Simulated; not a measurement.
Reactions of `CC(F)[SiH2]F`.

Gas-phase electronic energies from the program, PBE0-D4/def2-TZVP geometries. CCSD(T)/CBS is the MP2 limit (def2-TZVPP, def2-QZVPP) plus CCSD(T) − MP2 in def2-TZVPP, frozen cores. This one scheme is used for every species. DFT in def2-TZVPP. For Ga outer-core shells are correlated without core-valence functions, which leaves a few kJ/mol of doubt a bond. Scalar relativity is left out up to krypton. One conformer a species, not always the lowest.

| reaction | CCSD(T)/CBS(def2) (eV) |
| --- | --- |
| `CC(F)[SiH2]F` + SiH₄ → `CC([SiH3])[SiH2]F` + H–F | -1.05 |
| `CC(F)[SiH2]F` + H₂ → `CC(F)[SiH3]` + H–F | 1.14 |
| `CC(F)[SiH2]F` + H₂ → `CC[SiH2]F` + H–F | ? |
| `CC(F)[SiH2]F` + `[F][Ga]([Cl])[Cl]` → `C[C@H](F)[Si@H](F)Cl` + `[F][GaH][Cl]` | -0.11 |
| `CC(F)[SiH2]F` + `BNCC` → `BN[SiH2]F` + `CCC(C)F` | -1.28 |
| `CC(F)[SiH2]F` + H₂ → `FC[SiH2]F` + CH₄ | ? |
| `CC(F)[SiH2]F` + NH₃ → `CC(N)F` + `F[SiH3]` | 0.06 |
| `CC(F)[SiH2]F` + `CCN` → `NC[SiH2]F` + `CC(C)F` | -0.29 |
| `CC(F)[SiH2]F` + `[AlH2][NH][AlH2]` → `F[SiH2][NH][AlH2]` + `C[CH](F)[AlH2]` | ? |
| `CC(F)[SiH2]F` + NH₃ → `N[SiH2]F` + `CCF` | -0.97 |

Q: Fill in the missing values. (Best estimate.)

A: Computed: `CC(F)[SiH2]F` + H₂ → `CC[SiH2]F` + H–F: -1.26 eV; `CC(F)[SiH2]F` + H₂ → `FC[SiH2]F` + CH₄: -0.56 eV; `CC(F)[SiH2]F` + `[AlH2][NH][AlH2]` → `F[SiH2][NH][AlH2]` + `C[CH](F)[AlH2]`: +0.35 eV.

Largest T1 diagnostic: 0.013, for `[F][GaH][Cl]`.

Wall times of runs on species here (2 to 14 atoms): PBE0-D4/def2-TZVPP single point (26 runs), 0.05 to 4.7 s each on 2 to 4 threads; PBE0-D4/def2-TZVP vibrational analysis (23 runs), 0.15 s to 3.2 min each on 2 to 4 threads, plus one NVIDIA H100 GPU for one of the runs. They ran on various AMD EPYC, Arm Neoverse and Intel Xeon processors (where recorded). Some hosts and some GPUs were shared, so the times are rough. The program was a development build.
